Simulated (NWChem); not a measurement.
Molecule: BH2SF3; SMILES of its parts FB(F)F.S

```xyz
7

B     -0.0005     0.9509    -0.0096
F      1.1129     1.0800    -0.7022
F      0.0509     0.9801     1.3100
F     -1.1664     1.0676    -0.6128
S      0.0024    -1.8135    -0.0976
H      0.9687    -1.9462     0.8357
H     -0.9808    -1.9428     0.8185
```
Atoms are numbered in this order, from 1.

All runs: NWChem. Coordinates come from a PBE0/def2-SVP optimisation. Level r2SCAN/def2-SVP: energy and gradient on several grids; changes count from the extra-fine grid, which is no exact limit either.

Question: Which is the coarsest grid (xfine; xcoarse; fine; coarse; medium) from which on the energy stays within 500 μHa and each gradient component within 500 μHa/bohr of xfine?

Answer: medium.
| grid | size of the energy change (μHa) | largest change of a gradient component (μHa/bohr) | time, medium = 1 (rough) |
|---|---|---|---|
| xcoarse | 20000 | 3000 | about 1 |
| coarse | 1000 | 300 | about 1 |
| medium | 60 | 90 | about 1 |
| fine | 40 | 40 | about 1 |
| xfine | < 10 | < 30 | 3 |
